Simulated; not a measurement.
Species: Li. Configuration: [He] 2s1 (the NIST ground configuration).

Method: Dirac Kohn-Sham, BP86, spin-unpolarised, spherical densities, finite nucleus; Fermi nuclear charge, rms radius 2.444 fm; computed with a radial shooting solver on a logarithmic mesh with Libxc functionals.

Energy parts (eV):
| part | energy |
|---|---|
| total | -203.333 |
| kinetic | 201.897 |
| electron-nucleus | -465.781 |
| Hartree | 109.782 |
| exchange-correlation | -49.231 |

Orbitals (lengths in bohr, moments of r in powers of bohr):
orbital  occ.  eigenvalue (eV)   <r^4>     <r>  small-component weight
1s1/2       2         -52.0488  0.5937  0.5803                9.58e-05
2s1/2       1          -2.9599   610.3   3.921                6.01e-06

The highest occupied level is 2s1/2 at -2.960 eV. The density falls to 0.001 e/bohr^3 at r = 4.17 bohr. For comparison, the ionisation energy in NIST's Atomic Spectra Database is 5.392 eV (measured). In exact Kohn-Sham theory the highest level is minus the ionisation energy, but local and semilocal functionals leave it too shallow, through self-interaction and a potential that decays too fast; potentials with the right tail come closer. Summed over all electrons, <r^2> = 19.19 bohr^2, which gives a Langevin (diamagnetic) susceptibility term of -15.2 x 10^-6 cm^3/mol. The electron density at the nucleus is 14.1 e/bohr^3.

Beside tabulated values, note that spin-unpolarised runs miss the spin-polarisation part of the exchange energy of open shells.

Timing: the calculation behind this needed 0.04 s (wall time) on one thread (processor not recorded).
